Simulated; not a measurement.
C2H6SSi can be A, `SC1C[SiH2]1`, or B, `C=C([SiH3])S`.

Gas-phase electronic energies from the program, PBE0-D4/def2-TZVP geometries. CBS: MP2 limit from def2 TZ/QZ plus the TZ coupled-cluster correction, frozen cores. DFT in def2-TZVPP. B3LYP here is the variant with VWN-RPA as its local correlation; programs differ in this. Each species was taken in one conformer, which may not be the lowest.

Problem. Which is lower in electronic energy at CCSD(T)/CBS, and by how much? (Best estimate.)

Solution. The program gave: B, by 10.3 kcal/mol.

Problem. Give E(B) − E(A) in kcal/mol with ωB97M-V, HF/def2-TZVPP, r2SCAN-D4, CCSD(T)/def2-TZVPP, BLYP-D4, LDA (SPW92), B3LYP. (An estimate is asked.)

Solution. The program gave: ωB97M-V -8.6, HF/def2-TZVPP -16.0, r2SCAN-D4 -8.9, CCSD(T)/def2-TZVPP -10.9, BLYP-D4 -14.2, LDA (SPW92) -4.0, B3LYP -12.5. None reverses the order clearly.

Problem. Does the order hold for the free energy at 298.15 K (harmonic terms from PBE0-D4)? (Best estimate.)

Solution. The program gave: Yes: G(B) − G(A) = -12.8 kcal/mol, for one conformer each.

Largest T1 diagnostic: 0.012.

In def2-TZVPP, CCSD(T) changes the Hartree–Fock value by +5.1 kcal/mol (the triples alone add −0.0 kcal/mol) and MP2 changes it by +7.2 kcal/mol. From BLYP to BHLYP (50 % exact exchange), in def2-TZVPP and without D4, E(B) − E(A) moves by +1.9 kcal/mol.

Wall times of runs on species here (10 atoms): BLYP-D4/def2-TZVPP single point (2 runs), 1.1 to 3 s each; r2SCAN-D4/def2-TZVPP single point (2 runs), 2.4 to 7.5 s each; PBE0-D4/def2-TZVP relaxation (2 runs), 15 to 29 s each; PBE0-D4/def2-TZVP vibrational analysis (2 runs), 76 s to 2.9 min each. They ran on 2 threads of AMD EPYC 9R45 or Arm Neoverse V2. The hosts were shared, so the times are rough. The program was a development build.
